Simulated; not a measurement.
Born–Oppenheimer molecular dynamics of Cl₂GaH₄N (8 atoms, charge 0, multiplicity 1). It starts at the highest image of a converged band. Of that band: Neighbouring images differ by up to 1.4 eV, so the band resolves the path poorly. A vibrational analysis at the climbing image gives one clearly imaginary mode, 1205i cm⁻¹: a first-order saddle point.

The calculation used RKS PBE0-D4/def2-SVP.

```yaml
ensemble: NVE (velocity Verlet)
time_step: 0.5 fs
steps_asked: 200
starting_velocities_drawn_for: 100 K
seed: 6533
```

First frame:

```xyz
8
Properties=species:S:1:pos:R:3
Ga -0.092 0.262 0.140
N -0.096 0.091 2.062
H -0.859 -0.417 2.507
H 0.782 -0.142 2.525
Cl 1.824 0.175 -0.818
Cl -1.863 -0.390 -0.876
H -0.368 1.989 0.736
H -0.301 1.445 1.549
```

Problem. How far do the bonds stretch over the last three quarters of this one trajectory? (Pairs bonded in most of those frames.)

Solution. 
| bond | mean (Å) | spread (Å) | shortest | longest |
| --- | --- | --- | --- | --- |
| Ga1–N2 | 1.801 | 0.027 | 1.75 | 1.84 |
| Ga1–Cl5 | 2.141 | 0.019 | 2.11 | 2.17 |
| Ga1–Cl6 | 2.140 | 0.011 | 2.12 | 2.15 |
| N2–H3 | 1.017 | 0.012 | 1.00 | 1.04 |
| N2–H4 | 1.017 | 0.016 | 0.99 | 1.04 |
| H7–H8 | 0.762 | 0.011 | 0.75 | 0.78 |

Mean temperature of the second half: 846 K. The conserved energy stayed within 0.081 meV per atom of its start (net change 0.029 meV per atom), so the integration is sound. The kinetic energy rose, since the run started high on the potential surface and went downhill. It ends in pieces (Cl2GaH2N + H2), so much of that is their flight and rotation, not heat. A run of 0.1 ps of so small a system gives no equilibrium averages. The orbitals stay closed-shell, which can raise the energy where a bond breaks towards radicals; this wasn't checked here.

Time of the run: 8.8 min on 2 threads of Arm Neoverse V1, on a shared host, peak memory 0.24 GiB.
